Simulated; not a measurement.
O4+, 4 electrons, occupied as [He] 2s2. Method: scalar-relativistic Kohn-Sham, RPBE, spin-polarised, spherical densities, finite nucleus; Fermi nuclear charge, rms radius 2.6991 fm; computed with a radial shooting solver on a logarithmic mesh with Libxc functionals.

Normalised radial functions P(r) = r R(r), r in bohr:

```
   r/bohr * 1s, o 2s, + 2p (the largest magnitude, 2, reaches the edge; | marks zero, & curves that meet)
  0.01863                             +  o     *
  0.02504                             +  o        *
  0.03367                             +   o          *
  0.04527                             |+   o            *
  0.06086                             |+    o               *
  0.08183                             |+     o                 *
     0.11                             | +    o                   *
   0.1479                             |   + o                    *
   0.1989                             |   o +                  *
   0.2674                             o       +           *
   0.3595                        o    |          + *
   0.4833                   o         |      *     +
   0.6498               o             |  *          +
   0.8736              o              |*           +
    1.184                  o          *         +
    1.592                       o     *     +
     2.14                           o * +
    2.877                             &+
```

1s: eigenvalue -620.89 eV, 0 radial nodes, <r> = 0.198 bohr, 90 % of the charge inside 0.355 bohr. 2s: eigenvalue -102.79 eV, 1 radial node at r = 0.271 bohr, <r> = 0.931 bohr, 90 % of the charge inside 1.43 bohr. 2p (empty): eigenvalue -89.067 eV, 0 radial nodes, <r> = 0.856 bohr, 90 % of the charge inside 1.39 bohr.

The calculation behind this took 0.09 s of wall time on one thread (processor not recorded).
